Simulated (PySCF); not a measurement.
Input of a run (PBE0-D3(BJ)/def2-SVP geometry optimisation, gas phase, def2 core potentials past Kr (PySCF 2.14.0)), started from GFN1-xTB:
```
{"job": {"xc": "PBE0", "basis": "def2-SVP", "d3": "d3bj", "grid": 1, "maxiter": 40, "shake": 0.03, "kind": "geom"}, "charge": 0, "multiplicity": 2}
Ta     0.588280    -0.073320     0.009480
C     -1.334630     0.169780     1.356200
C     -0.451100     1.172250     1.720440
C      0.840560     0.521120     2.273830
C      0.505290    -0.887520     2.193390
C     -0.753570    -1.072850     1.616320
H     -2.296790     0.352010     1.010270
H     -0.515310     2.264070     1.730610
H      1.602620     1.012240     2.773890
H      1.174810    -1.643630     2.617360
H     -1.257380    -2.053090     1.522340
C     -1.186920    -0.605150    -1.452590
C     -0.087280    -1.130810    -1.972110
C      0.814370    -0.080970    -2.251630
C      0.158680     1.089800    -2.044660
C     -1.095180     0.849010    -1.507250
H     -2.083900    -1.126480    -1.190570
H      0.177210    -2.196380    -2.066670
H      1.842240    -0.206760    -2.704950
H      0.468180     2.136070    -2.245550
H     -1.928640     1.513550    -1.319780
Cl     2.336460     1.606640    -0.021160
Cl     2.339280    -1.619910    -0.068950
```

Output (energies in Eh, forces in Eh/bohr):
```
step   0  E = -1363.30630628  max force = 0.121678
step   1  E = -1363.34823041  max force = 0.031862
step   2  E = -1363.35400127  max force = 0.015769
step   3  E = -1363.35682406  max force = 0.006753
step   4  E = -1363.35736328  max force = 0.005329
step   5  E = -1363.35751673  max force = 0.004865
step   6  E = -1363.35761337  max force = 0.004229
step   7  E = -1363.35770722  max force = 0.003072
step   8  E = -1363.35778787  max force = 0.001520
step   9  E = -1363.35784623  max force = 0.000660
step  10  E = -1363.35788073  max force = 0.000967
step  11  E = -1363.35789843  max force = 0.001272
step  12  E = -1363.35790765  max force = 0.001155
step  13  E = -1363.35791579  max force = 0.000896
step  14  E = -1363.35792784  max force = 0.000725
step  15  E = -1363.35795074  max force = 0.001104
step  16  E = -1363.35798698  max force = 0.001164
step  17  E = -1363.35803009  max force = 0.000695
step  18  E = -1363.35806388  max force = 0.000696
step  19  E = -1363.35808157  max force = 0.000721
step  20  E = -1363.35809070  max force = 0.000753
step  21  E = -1363.35809710  max force = 0.000724
step  22  E = -1363.35810283  max force = 0.000600
step  23  E = -1363.35810980  max force = 0.000391
optimisation converged
```

Problem. Summarise the run.

Solution. The energy falls by 1.410 eV over 24 energy and gradient evaluations, the largest force component goes from 0.1217 to 3.9e-04 Eh/bohr, and the atoms move by 0.148 Å rms after alignment. The bond that changes most is Ta1–C5 (ends: tantalum bonded to 10 C and 2 Cl; carbon bonded to 2 C, Ta and H), which lengthens by 0.138 Å. Bonds longer at the end by more than 0.005 Å: 20 of 32; shorter: 11. Among the angles that change most is Ta1–C4–H9, from 131.5° to 118.6°. Among the dihedrals that turn most is Cl23–Ta1–C3–H8, from 122° to 141°. The energy never rose by more than 1e-6 Eh on the way. The first step brought 81 % of the lowering.

Problem. What are the final bond lengths?

Solution. Ta1–C2 2.355 Å, Ta1–C3 2.381 Å, Ta1–C4 2.461 Å, Ta1–C5 2.470 Å, Ta1–C6 2.389 Å, Ta1–C12 2.419 Å, Ta1–C13 2.400 Å, Ta1–C14 2.385 Å, Ta1–C15 2.438 Å, Ta1–C16 2.439 Å, Ta1–Cl22 2.424 Å, Ta1–Cl23 2.422 Å, C2–C3 1.423 Å, C2–C6 1.426 Å, C2–H7 1.088 Å, C3–C4 1.424 Å, C3–H8 1.088 Å, C4–C5 1.405 Å, C4–H9 1.087 Å, C5–C6 1.421 Å, C5–H10 1.087 Å, C6–H11 1.089 Å, C12–C13 1.411 Å, C12–C16 1.426 Å, C12–H17 1.088 Å, C13–C14 1.426 Å, C13–H18 1.088 Å, C14–C15 1.419 Å, C14–H19 1.088 Å, C15–C16 1.409 Å. Numbering counts from 1 in the input's order; the species is `[Cl][Ta+2]12345678([Cl])(<-[cH]9[cH]->1[cH]->2[cH-]->3[cH]->49)<-[cH]1[cH]->5[cH]->6[cH-]->7[cH]->81` (TaCp2Cl2) [radical].

The run used 258 basis functions and 170 SCF cycles in all.

No PBE0-D3(BJ)/def2-SVP frequencies stand behind this structure, so it isn't proved a minimum. ⟨S²⟩ = 0.754 (exact for a doublet: 0.75).

The PBE0-D3(BJ)/def2-SVP geometry optimisation behind this (23 atoms in its input) took 1.8 h of wall time on one thread of Intel Xeon at 2.5 GHz, with a peak memory of 2 GiB. The host was shared, so the time is rough.
